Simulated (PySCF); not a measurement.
**Finite-field polarisability of Zr²⁺ (zirconium, charge +2)**

[Kr] 4d2, high-spin 3F determinant. All numbers are calculated (PySCF 2.14, scalar relativity through the core potential, in def2-TZVPPD with the def2 core potential (28 electrons)). Frozen: 4s2 4p6. Energy changes in a uniform field (μhartree):

```csv
axis,F (au),HF,MP2,CCSD,CCSD(T)
x,0.0043,-102.206,-102.904,-103.521,-103.521
x,0.0086,-409.371,-412.195,-414.727,-414.727
y,0.0043,-102.206,-102.904,-103.521,-103.521
y,0.0086,-409.371,-412.195,-414.727,-414.727
z,0.0043,-102.276,-102.974,-103.591,-103.591
z,0.0086,-410.495,-413.329,-415.840,-415.840
```

Derive α along x at CCSD(T) from the two fields.

With ΔE = −αF²/2 − γF⁴/24, α = −(16 ΔE(F) − ΔE(2F))/(6F²) = 11.19 bohr³.

And the mean polarisability at each level?

HF 11.05, MP2 11.13, CCSD 11.19, CCSD(T) 11.19 bohr³.
